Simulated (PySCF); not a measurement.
Members of one series of related molecules.

All values: PBE0/pcSseg-1 (PySCF) at PBE0-D3(BJ)/def2-SVP geometries, gas phase, one conformer each. The calculation is non-relativistic, for germanium too.

Question: Rank by HOMO energy, highest first.
A. `C1=C[C@@H](C2CCCC2)[GeH2][CH2]1`
B. `[C@H]1([GeH2][CH2]C=C1)C#N`
C. `FC(F)O[C@@H]1C=C[CH2][GeH2]1`

Answer: A (-7.03 eV), C (-7.40 eV), B (-7.85 eV).

Question: Rank by LUMO energy, lowest first.
A. `FC(F)O[C@@H]1C=C[CH2][GeH2]1`
B. `[CH2]1[GeH2][C@@H](C=C1)NC(=O)C`
C. `N#C[C@H]1C=C[CH2][GeH2]1`
D. `C1=C[C@@H](C2CCCC2)[GeH2][CH2]1`

Answer: C (-0.32 eV), A (-0.09 eV), B (0.19 eV), D (0.46 eV).

All values together:

```
                         SMILES    formula  μ (D)  HOMO (eV)  LUMO (eV)  lowest IAO charge (e)  highest IAO charge (e)  lowest Hirshfeld charge (e)  highest Hirshfeld charge (e)
  CC(=O)N[C@@H]1C=C[CH2][GeH2]1  C6H11GeNO   3.32      -6.95       0.19             -0.527 (C)             +0.650 (Ge)                   -0.271 (O)                   +0.325 (Ge)
       N#C[C@H]1C=C[CH2][GeH2]1    C5H7GeN   4.60      -7.85      -0.32             -0.512 (C)             +0.651 (Ge)                   -0.242 (N)                   +0.366 (Ge)
C1=C[C@@H](C2CCCC2)[GeH2][CH2]1    C9H16Ge   0.26      -7.03       0.46             -0.509 (C)             +0.602 (Ge)                   -0.156 (C)                   +0.334 (Ge)
   FC(F)O[C@@H]1C=C[CH2][GeH2]1  C5H8F2GeO   2.93      -7.40      -0.09             -0.515 (C)              +0.614 (C)                   -0.154 (C)                   +0.323 (Ge)
```

Conformers: `[CH3:1][C:2](=[O:3])[NH:4][C@@H:5]1[CH:6]=[CH:7][CH2:8][GeH2:9]1` with C1–C2–N4–C5 177°, C2–N4–C5–C6 157°, N4–C5–C6–C7 -136°, C6–C7–C8–Ge9 12°, C7–C8–Ge9–C5 -16°, N4–C5–Ge9–C8 139°; `[CH:1]1=[CH:2][C@@H:3]([CH:4]2[CH2:5][CH2:6][CH2:7][CH2:8]2)[GeH2:9][CH2:10]1` with C2–C3–C4–C5 -60°, C1–C2–C3–C4 -127°, C3–C4–C5–C6 -163°, C4–C5–C6–C7 21°, C5–C6–C7–C8 5°; `[F:1][CH:2]([F:3])[O:4][C@@H:5]1[CH:6]=[CH:7][CH2:8][GeH2:9]1` with F1–C2–O4–C5 -67°, C2–O4–C5–C6 -163°, O4–C5–C6–C7 -132°, C6–C7–C8–Ge9 8°, C7–C8–Ge9–C5 -11°, O4–C5–Ge9–C8 130°.

Time and hardware: 4 timed runs behind this (PBE0/pcSseg-1 NMR shielding; inputs of 14 to 26 atoms) needed 62 s to 1.8 min of wall time each, on one thread of Arm Neoverse N1 or Arm Neoverse V1. The hosts were shared with other jobs.
